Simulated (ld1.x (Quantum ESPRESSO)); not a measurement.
Building the RRKJ potential for Ag (Z = 47) (PBE, fully relativistic).

```json
{
  "Element": "Ag (Z = 47)",
  "Generator": "ld1.x (Quantum ESPRESSO) 7.5",
  "Type": "norm-conserving RRKJ (Kleinman–Bylander form)",
  "Functional": "PBE",
  "Relativity": "fully relativistic",
  "Frozen core": "[Ar] 3d10",
  "Valence charge": "19",
  "Reference configuration": "4s2 4p6 4d10 5s1 5p0",
  "Partial waves": "4s (bound): rc 1.45 bohr; 4p (bound): rc 1.65 bohr; 4f channel at 0.35 Ry: rc 1.55 bohr; 4d (bound): rc 1.55 bohr",
  "Local potential": "the d channel",
  "Core correction": "none"
}
```

Open shells are filled in proportion to 2j + 1 (rel_dist='average').

Occupied shells without a wave of their own: 5s. They enter only through the test configuration that unscreens the potential.

All-electron outer shells of the reference configuration (PBE, scalar-relativistic, ld1.x):

```json
{"shell": "3p", "level (eV)": "-557.49", "outermost node (bohr)": "0.15", "outermost maximum (bohr)": "0.32"}
{"shell": "3d", "level (eV)": "-358.48", "outermost node (bohr)": "–", "outermost maximum (bohr)": "0.27"}
{"shell": "4s", "level (eV)": "-95.05", "outermost node (bohr)": "0.44", "outermost maximum (bohr)": "0.82"}
{"shell": "4p", "level (eV)": "-58.57", "outermost node (bohr)": "0.44", "outermost maximum (bohr)": "0.87"}
{"shell": "4d", "level (eV)": "-7.44", "outermost node (bohr)": "0.43", "outermost maximum (bohr)": "1.04"}
{"shell": "5s", "level (eV)": "-4.40", "outermost node (bohr)": "1.11", "outermost maximum (bohr)": "2.49"}
{"shell": "5p", "level (eV)": "-0.74", "outermost node (bohr)": "1.25", "outermost maximum (bohr)": "3.86"}
```

Calculated quality:

* Cutoffs needed: 70 Ry and 110 Ry (the cutoffs (Ry, on a coarse ladder) from which the occupation-weighted sum of valence levels, in a spherical-Bessel basis at the reference potential, stays within 10 and 1 mRy of its value at 400 Ry)
* Ghost test: no extra level below or beside the all-electron valence levels (s, p1/2, p3/2, f5/2, f7/2, d3/2, d5/2 tested) (spherical-Bessel basis up to 400 Ry, 20 bohr box)
* Largest excitation error: -1381 meV (all-electron minus pseudo) for 4s2 4p6 4d8 5s0 5p0, out of 7 test configurations

The potential misses its own reference levels by up to 0.5 eV.

Generation and tests took about 2.8 s on one core of a shared server CPU.
